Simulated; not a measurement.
The gradient vanishes at this geometry of C3H5 (charge +1).

```xyz
8

C     -0.0709     0.8717    -0.0022
C      0.7924    -0.2507    -0.0126
C     -0.7414    -0.3755     0.0143
H     -0.1599     1.9647    -0.0052
H      1.3699    -0.4470    -0.9327
H      1.4010    -0.4401     0.8886
H     -1.3113    -0.6651    -0.8857
H     -1.2797    -0.6581     0.9356
```
Charge +1, spin multiplicity 1.

Minimum or saddle, according to PBE/def2-TZVP, restricted?

First-order saddle, 534i cm⁻¹. Harmonic wavenumbers (cm⁻¹): 534i, 535, 678, 816, 844, 989 (the lowest ones). The lowest imaginary mode moves mainly H4, H6, H8, H7, H5. Stepping along it and relaxing lowers the energy by 1.27 eV: it rearranges (lost C2–C3), SMILES C=C[CH2+], and the point group is then C2v (minimum).
